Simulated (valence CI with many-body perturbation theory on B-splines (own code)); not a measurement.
Ra48+: E2, M1 decay

Method: relativistic CI+MBPT: four valence electrons over a frozen Dirac-Fock core [Kr], radial functions for each j: 9 s, 9 p, 10 d, 8 f, 5 g, 3 h, 1 i, with the one-electron correlation potential Σ1 (screened to all orders), the two-electron term Σ2, the three-electron term Σ3, Breit, model QED; selected single and double excitations, second order for the rest (own B-spline code, finite nucleus).

The last digits are not significant, and no measured levels were compared; by estimate large intervals hold to a few tenths of a per cent, small ones and those within an open d or f shell to about a per cent. The list stops below the first excitations out of the core. Only levels of the ground parity were solved; by the run's estimate the other parity begins above the list, which can be wrong where configurations are misplaced.

Lines 1 to 50 of 101 in falling wavelength, among levels below 1371400 cm⁻¹, chosen from the decays that carry over 1 % of a level's rate. Wavelengths and rates use the calculated energies. Electric multipoles are in the length gauge, E1 and E2 with the static RPA response of the core. S is in atomic units (e²a₀⁴ for E2 and M2, e²a₀⁶ for E3), for M1 in squared Bohr magnetons. Weak lines are less certain than strong ones. Lines between different terms over intervals too small for the method are left out, as are lines whose strength nearly cancels. The highest levels of a list are the least certain.

Levels are named by their leading jj configuration (3d3/2^4 stands for four electrons in 3d with j = 3/2), which in mixed levels can hold well under half, so a name can repeat and another be missing. Letters in brackets count levels of one name in rising energy.

```csv
λ vac (Å),Upper,Lower,Type,A (s⁻¹),S (a.u.)
8130,(4d3/2^3 4d5/2) J=3,(4d3/2^3 4d5/2) J=2,M1,1.90e+01,2.65e+00
6812,(4d3/2^2 4d5/2^2) J=6,(4d3/2^2 4d5/2^2) J=5,M1,2.12e+01,3.23e+00
4232,(4d3/2^3 4d5/2) J=3,(4d3/2^3 4d5/2) J=4,M1,9.72e+01,1.91e+00
1596,(4d3/2^3 4d5/2) J=2,(4d3/2^3 4d5/2) J=1,M1,3.02e+03,2.28e+00
1435,(4d3/2^2 4d5/2^2) J=2 [d],(4d3/2^2 4d5/2^2) J=2 [c],M1,2.66e+03,1.45e+00
835.1,(4d3/2^2 4d5/2^2) J=2 [d],(4d3/2^2 4d5/2^2) J=2 [b],M1,1.53e+03,1.65e-01
752.3,(4d3/2^2 4d5/2^2) J=4 [c],(4d3/2^2 4d5/2^2) J=4 [a],M1,3.27e+03,4.65e-01
702.8,(4d3/2^2 4d5/2^2) J=2 [d],(4d3/2^2 4d5/2^2) J=1,M1,7.15e+02,4.60e-02
561.3,(4d3/2^2 4d5/2^2) J=2 [d],(4d3/2^2 4d5/2^2) J=3 [a],M1,2.95e+03,9.67e-02
478.1,(4d3/2^2 4d5/2^2) J=0 [b],(4d3/2^2 4d5/2^2) J=1,M1,4.44e+04,1.80e-01
414.5,(4d3/2 4d5/2^3) J=3 [a],(4d3/2^2 4d5/2^2) J=4 [c],M1,2.76e+04,5.10e-01
405.2,(4d3/2 4d5/2^3) J=1 [b],(4d3/2^2 4d5/2^2) J=0 [b],M1,1.01e+05,7.50e-01
401.2,(4d3/2 4d5/2^3) J=2 [a],(4d3/2^2 4d5/2^2) J=2 [d],M1,2.27e+04,2.72e-01
388.3,(4d3/2 4d5/2^3) J=3 [b],(4d3/2^2 4d5/2^2) J=2 [d],M1,3.61e+04,5.48e-01
383.7,(4d3/2 4d5/2^3) J=3 [a],(4d3/2^2 4d5/2^2) J=2 [c],M1,2.31e+04,3.38e-01
339.4,(4d3/2^2 4d5/2^2) J=2 [a],(4d3/2^3 4d5/2) J=3,M1,2.39e+04,1.73e-01
325.8,(4d3/2^2 4d5/2^2) J=2 [a],(4d3/2^3 4d5/2) J=2,M1,2.43e+05,1.56e+00
324.8,(4d3/2 4d5/2^3) J=3 [b],(4d3/2^2 4d5/2^2) J=4 [c],M1,1.32e+04,1.17e-01
323.3,(4d3/2^2 4d5/2^2) J=4 [a],(4d3/2^3 4d5/2) J=3,M1,9.45e+04,1.07e+00
321.9,(4d3/2 4d5/2^3) J=3 [a],(4d3/2^2 4d5/2^2) J=2 [b],M1,3.24e+04,2.81e-01
318.8,(4d3/2 4d5/2^3) J=1 [b],(4d3/2^2 4d5/2^2) J=2 [d],M1,2.67e+05,9.64e-01
318.0,(4d3/2^2 4d5/2^2) J=3 [a],(4d3/2^3 4d5/2) J=3,M1,5.18e+05,4.33e+00
317.1,(4d3/2 4d5/2^3) J=3 [c],(4d3/2^2 4d5/2^2) J=2 [d],M1,9.27e+04,7.67e-01
316.5,(4d3/2 4d5/2^3) J=3 [a],(4d3/2^2 4d5/2^2) J=4 [b],M1,7.74e+04,6.37e-01
314.8,(4d3/2 4d5/2^3) J=4 [a],(4d3/2^2 4d5/2^2) J=3 [b],M1,2.07e+04,2.15e-01
313.5,(4d3/2 4d5/2^3) J=2 [a],(4d3/2^2 4d5/2^2) J=2 [c],M1,6.12e+04,3.50e-01
306.1,(4d3/2^2 4d5/2^2) J=3 [a],(4d3/2^3 4d5/2) J=2,M1,3.67e+05,2.73e+00
305.6,(4d3/2 4d5/2^3) J=3 [b],(4d3/2^2 4d5/2^2) J=2 [c],M1,2.24e+04,1.66e-01
302.4,(4d3/2 4d5/2^3) J=1 [a],(4d3/2^2 4d5/2^2) J=2 [b],M1,7.66e+04,2.36e-01
301.9,(4d3/2 4d5/2^3) J=2 [b],(4d3/2^2 4d5/2^2) J=2 [d],M1,4.73e+04,2.41e-01
300.3,(4d3/2^2 4d5/2^2) J=4 [a],(4d3/2^3 4d5/2) J=4,M1,8.06e+05,7.29e+00
299.3,(4d3/2^3 4d5/2) J=1,(4d3/2^4) J=0,M1,8.91e+05,2.66e+00
290.5,(4d3/2 4d5/2^3) J=5,(4d3/2^2 4d5/2^2) J=4 [b],M1,3.77e+05,3.77e+00
287.9,(4d3/2 4d5/2^3) J=4 [a],(4d3/2^2 4d5/2^2) J=5,M1,8.21e+04,6.54e-01
283.1,(4d3/2 4d5/2^3) J=1 [a],(4d3/2^2 4d5/2^2) J=1,M1,4.78e+05,1.21e+00
280.9,(4d3/2^2 4d5/2^2) J=5,(4d3/2^3 4d5/2) J=4,M1,4.40e+05,3.98e+00
276.2,(4d3/2^2 4d5/2^2) J=3 [b],(4d3/2^3 4d5/2) J=3,M1,1.25e+05,6.85e-01
275.8,(4d3/2^2 4d5/2^2) J=1,(4d3/2^3 4d5/2) J=2,M1,8.29e+05,1.93e+00
274.1,(4d3/2 4d5/2^3) J=5,(4d3/2^2 4d5/2^2) J=6,M1,1.96e+05,1.65e+00
273.8,(4d3/2 4d5/2^3) J=4 [a],(4d3/2^2 4d5/2^2) J=3 [a],M1,4.25e+05,2.91e+00
273.5,(4d3/2 4d5/2^3) J=3 [c],(4d3/2^2 4d5/2^2) J=4 [c],M1,4.75e+05,2.52e+00
272.1,(4d3/2^2 4d5/2^2) J=4 [b],(4d3/2^3 4d5/2) J=3,M1,1.74e+05,1.17e+00
271.0,(4d3/2 4d5/2^3) J=6,(4d3/2^2 4d5/2^2) J=6,M1,3.89e+05,3.74e+00
271.0,(4d3/2 4d5/2^3) J=2 [a],(4d3/2^2 4d5/2^2) J=2 [b],M1,4.19e+05,1.55e+00
270.9,(4d3/2 4d5/2^3) J=3 [a],(4d3/2^2 4d5/2^2) J=3 [a],M1,7.02e+05,3.62e+00
270.6,(4d3/2^2 4d5/2^2) J=2 [a],(4d3/2^3 4d5/2) J=1,M1,1.24e+06,4.56e+00
270.4,(4d3/2 4d5/2^3) J=4 [b],(4d3/2^2 4d5/2^2) J=4 [c],M1,2.98e+05,1.97e+00
270.4,(4d3/2^2 4d5/2^2) J=0 [a],(4d3/2^3 4d5/2) J=1,M1,2.05e+06,1.50e+00
270.0,(4d3/2 4d5/2^3) J=4 [a],(4d3/2^2 4d5/2^2) J=4 [a],M1,1.29e+06,8.45e+00
269.8,(4d3/2^2 4d5/2^2) J=6,(4d3/2^3 4d5/2) J=4,E2,1.84e+02,3.06e-03
```

The calculation behind this took 2.2 min on one thread of Arm Neoverse V1. The host was shared with other jobs, which can slow a run.
